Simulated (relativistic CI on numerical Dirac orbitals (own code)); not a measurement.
# One change at a time: No LXVII

Base calculation: Dirac-Coulomb-Breit CI, separate exchange-only KLI orbitals for each configuration, model QED (radiative potential, 1s self-energy scaled to tabulated hydrogen-like ionisation energies), unscaled Slater integrals.

Configurations in the expansion (outside the closed core [Ar] 3d10): 4s2.4p6, 4s2.4p5.4d, 4s2.4p5.4f, 4s.4p6.4d, 4s.4p6.4f, 4s2.4p5.5s, 4p6.4d.4f, 4p6.4d2, 4p5.4d3, 4p5.4d2.4f, 4p5.4d2.5s, 4p6.4f2, 4p5.4d.4f2, 4p5.4f3, 4p5.4f2.5s. Double excitations out of closed p, d and f shells are left out; levels of such configurations are missing from the list, as are those of other unlisted configurations, and high levels can miss mixing partners.

Variants: (1) valence Slater integrals scaled by 0.9; (2) QED terms removed; (3) only the first 3 configurations. Shifts of the energy above 4s2.4p6 1S_0, in eV, for the lowest level and the first level of each name with at least 55 % of one term (blank where a level changes its place among those of its configuration and J or its character, or is not in the variant):

```
           Level     Base   Δ(1)   Δ(2)   Δ(3)
    4s2.4p6 1S_0     0.00   0.00   0.00   0.00
4s2.4p5.4d 3P°_0   251.81  +1.54  +1.21  -0.04
4s2.4p5.4d 3P°_1   261.46  +0.71  +1.20  -0.04
4s2.4p5.4d 3F°_4   361.50  +0.78  +1.00  +0.27
4s2.4p5.4d 3D°_3   373.97  -0.47  +1.00  -0.02
4s2.4p5.4d 1P°_1   402.08  -3.24  +1.01  -0.03
 4s2.4p5.4f 3D_1   666.90  +1.30  +1.28  +1.46
 4s2.4p5.4f 3D_2   676.37  +0.43  +1.27  +0.77
 4s2.4p5.4f 3G_5   704.41  +0.49  +1.16  -0.01
 4s2.4p5.4f 3F_4   715.26  -0.57  +1.16  -0.01
 4s2.4p5.4f 1D_2   716.07  -0.74  +1.17  +0.31
4s2.4p5.4d 3F°_2   797.30  +0.73  +1.21  +0.42
  4s.4p6.4d 3D_1  1006.25  +0.21  +5.57       
  4s.4p6.4d 3D_2  1011.67  -0.18  +5.57       
  4s.4p6.4d 3D_3  1107.22  +0.75  +5.31       
  4s.4p6.4d 1D_2  1120.54  -0.73  +5.37       
 4s2.4p5.4f 3G_3  1211.68  +0.30  +1.26  -0.05
 4s.4p6.4f 3F°_2  1419.25  +0.16  +5.63       
 4s.4p6.4f 3F°_3  1422.24  -0.07  +5.63       
 4s.4p6.4f 3F°_4  1451.07  +0.22  +5.53       
 4s.4p6.4f 1F°_3  1457.25  -0.42  +5.53       
4s2.4p5.5s 3P°_2  1583.87  +0.11  -1.45
```

At this charge energies of transitions that change n are usually good to better than 1 %, and those within a shell (Δn = 0) to a few per cent.

Ionisation energy from the two ground configurations alone: base 4850.88 eV. The NIST ASD value (theoretical) is 4850 eV.

LS names give the leading component of a level, which can be under half, so a name can repeat, a term be missing and a line seem to break the LS rules.

Run times: 4 timed runs behind this needed 0.17 to 1.6 s of wall time each, on one thread of Intel Xeon Platinum 8375C (Ice Lake). The hosts were shared with other jobs.
